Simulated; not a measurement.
Reactions of CH$_{8}$Si$_{3}$ (`C[SiH]1[SiH2][SiH2]1`).

Gas-phase electronic energies from the program, PBE0-D4/def2-TZVP geometries. CCSD(T)/CBS is the MP2 limit (def2-TZVPP, def2-QZVPP) plus CCSD(T) − MP2 in def2-TZVPP, frozen cores. This one scheme is used for every species. DFT in def2-TZVPP. Elements past krypton have def2 core potentials. For Mg, Sb outer-core shells are correlated without core-valence functions, which leaves a few kJ/mol of doubt a bond. Each species was taken in one conformer, which may not be the lowest.

```csv
reaction,PBE0-D4 (kJ/mol),CCSD(T)/CBS(def2) (kJ/mol)
`C[SiH]1[SiH2][SiH2]1` + `NCS` → `CSCN` + `[SiH2]1[SiH2][SiH2]1`,28,30
`C[SiH]1[SiH2][SiH2]1` + `Cl[BH][SbH2]` → `Cl[SiH]1[SiH2][SiH2]1` + `C[BH][SbH2]`,0,-1
`C[SiH]1[SiH2][SiH2]1` + `[SH][Mg][Cl]` → `C[S][Mg][Cl]` + `[SiH2]1[SiH2][SiH2]1`,71,71
`C[SiH]1[SiH2][SiH2]1` + `N[Si](O)(Cl)Cl` → `C[Si]1(Cl)[SiH2][SiH2]1` + `N[SiH](O)Cl`,10,9
```

Largest T1 diagnostic: 0.015, for `[SiH2]1[SiH2][SiH2]1`.

Wall times of runs on species here: PBE0-D4/def2-TZVP vibrational analysis (9 runs), 15 s to 5.9 min each. They ran on 2 threads of Arm Neoverse V1 or Arm Neoverse V2 (where recorded). Some shared hosts; development build.
